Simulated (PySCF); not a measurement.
Species: C2H9AsSi.
Atom-mapped SMILES: `[CH3:1][AsH:2][CH2:3][SiH3:4]` (hydrogens: H5, H6, H7 on C1; H8 on As2; H9, H10 on C3; H11, H12, H13 on Si4)

Computed by this run: PBE0-D3(BJ)/def2-SVP geometry optimisation, gas phase in PySCF 2.14.0; density fitting, grid level 1; the optimiser is geomeTRIC in internal coordinates, started from a GFN2-xTB structure with every atom displaced at random (about 0.01 Å).

Geometry at step 1:
```
atom  x, y, z in Å
C1      1.7592   -0.2898    0.6935
As2     0.5169    1.2343    0.7129
C3     -0.7327    0.5801   -0.6767
Si4    -1.8834   -0.7908   -0.1038
H5      1.3404   -1.1212    1.2853
H6      2.7076    0.0276    1.1599
H7      1.9585   -0.6386   -0.3300
H8      1.3462    2.0833   -0.2458
H9     -1.3562    1.4455   -0.9778
H10    -0.1685    0.2528   -1.5665
H11    -1.0799   -2.0036    0.2713
H12    -2.6636   -0.3510    1.0928
H13    -2.8197   -1.2155   -1.1850
```

Task: What forces act on the atoms?

Result: 
| atom | Fx (eV/Å) | Fy (eV/Å) | Fz (eV/Å) |
| --- | --- | --- | --- |
| C1 | 0.100 | -0.048 | 0.098 |
| As2 | -0.065 | -0.047 | 0.063 |
| C3 | -0.129 | 0.206 | -0.143 |
| Si4 | 0.215 | -0.205 | 0.107 |
| H5 | 0.044 | 0.118 | -0.071 |
| H6 | -0.105 | -0.075 | -0.045 |
| H7 | 0.016 | -0.011 | 0.021 |
| H8 | 0.023 | 0.038 | -0.041 |
| H9 | 0.108 | -0.127 | 0.026 |
| H10 | -0.044 | 0.009 | 0.030 |
| H11 | -0.066 | 0.075 | 0.025 |
| H12 | -0.027 | 0.000 | -0.015 |
| H13 | -0.071 | 0.068 | -0.056 |

The largest, 0.32 eV/Å, acts on Si4; the rms over all components is 0.089 eV/Å. The forces sum to zero within rounding, as they must for an isolated molecule in no field.

Task: Give the force on Si4 in Eh/bohr and in nN.

Result: 0.316 eV/Å ÷ 51.422 = 0.00614 Eh/bohr, and 0.316 eV/Å × 1.602 = 0.51 nN.

Task: How far is this geometry from the end of the optimisation?

Result: 0.006 eV above it, and 0.016 Å rms away after alignment. The bonds farthest from their final lengths, with half the difference of the two atoms' forces along the bond (positive lengthens):

| bond | now (Å) | final (Å) | force along bond (eV/Å) |
| --- | --- | --- | --- |
| Si4–H11 | 1.502 | 1.496 | -0.20 |
| C3–H9 | 1.108 | 1.103 | -0.22 |
| C1–H6 | 1.103 | 1.099 | -0.12 |
| Si4–H13 | 1.492 | 1.496 | +0.11 |
| C1–H5 | 1.103 | 1.099 | -0.10 |
| As2–H8 | 1.526 | 1.529 | +0.08 |

The angle farthest from its final value is H11–Si4–H13, 106.7° against 108.1°.

The cost below is that of the whole optimisation. On an Arm Neoverse V2 with one thread, no GPU, shared host, this took 29 s and 0.53 GiB of memory at its peak.
